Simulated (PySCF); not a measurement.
A series of related compounds: SMILES O=C(c1pccc(C#C)c1)C, C$_{9}$H$_{7}$OP; SMILES C#Cc1ccpc(C(F)(F)F)c1, C$_{8}$H$_{4}$F$_{3}$P; SMILES c1cc(C#N)ccp1, C$_{6}$H$_{4}$NP; SMILES c1pccc(C(F)(F)F)c1, C$_{6}$H$_{4}$F$_{3}$P; `InChI=1S/C7H7P/c1-2-7-3-5-8-6-4-7/h2-6H,1H2`; `Cc1ccpcc1`, C$_{6}$H$_{7}$P; SMILES c1pccc(C#C)c1, C$_{7}$H$_{5}$P; `C#Cc1ccpc(C=O)c1`, C$_{8}$H$_{5}$OP; SMILES [SiH3]c1ccpcc1, C$_{5}$H$_{7}$PSi.

[PySCF 2.14: GFN2-xTB geometry; GIAO PBE0/pcSseg-1 shieldings; single conformer; non-relativistic Hamiltonian; one averaged value for each set of equivalent atoms; no solvent]

References, each an isolated molecule treated in the same way: H3PO4 for ³¹P (σ = 318.38 ppm).

Question: How does the ³¹P shift change along the series?

Answer: 
```json
{"compound": "C#Cc1ccpc(C(C)=O)c1", "change": "H replaced by COCH3", "δ (ppm)": "274.5", "HOMO–LUMO gap (eV)": "4.49"}
{"compound": "C#Cc1ccpc(C(F)(F)F)c1", "change": "H replaced by CF3", "δ (ppm)": "230.1", "HOMO–LUMO gap (eV)": "4.83"}
{"compound": "N#Cc1ccpcc1", "change": "ethynyl replaced by CN", "δ (ppm)": "262.2", "HOMO–LUMO gap (eV)": "5.14"}
{"compound": "FC(F)(F)c1ccpcc1", "change": "ethynyl replaced by CF3", "δ (ppm)": "256.5", "HOMO–LUMO gap (eV)": "5.58"}
{"compound": "C=Cc1ccpcc1", "change": "ethynyl replaced by vinyl", "δ (ppm)": "232.1", "HOMO–LUMO gap (eV)": "4.70"}
{"compound": "Cc1ccpcc1", "change": "ethynyl replaced by CH3", "δ (ppm)": "212.9", "HOMO–LUMO gap (eV)": "5.54"}
{"compound": "C#Cc1ccpcc1", "change": "base", "δ (ppm)": "237.7", "HOMO–LUMO gap (eV)": "4.89"}
{"compound": "C#Cc1ccpc(C=O)c1", "change": "H replaced by CHO", "δ (ppm)": "275.1", "HOMO–LUMO gap (eV)": "4.59"}
{"compound": "[SiH3]c1ccpcc1", "change": "ethynyl replaced by SiH3", "δ (ppm)": "239.5", "HOMO–LUMO gap (eV)": "5.49"}
```

Cost: 9 timed runs behind this (PBE0/pcSseg-1 NMR shielding; inputs of 12 to 18 atoms) needed 18 s to 2.2 min of wall time each (median 31 s), on one thread of various Arm Neoverse and Intel Xeon processors (where recorded). Some hosts were shared with other jobs, which can slow a run.
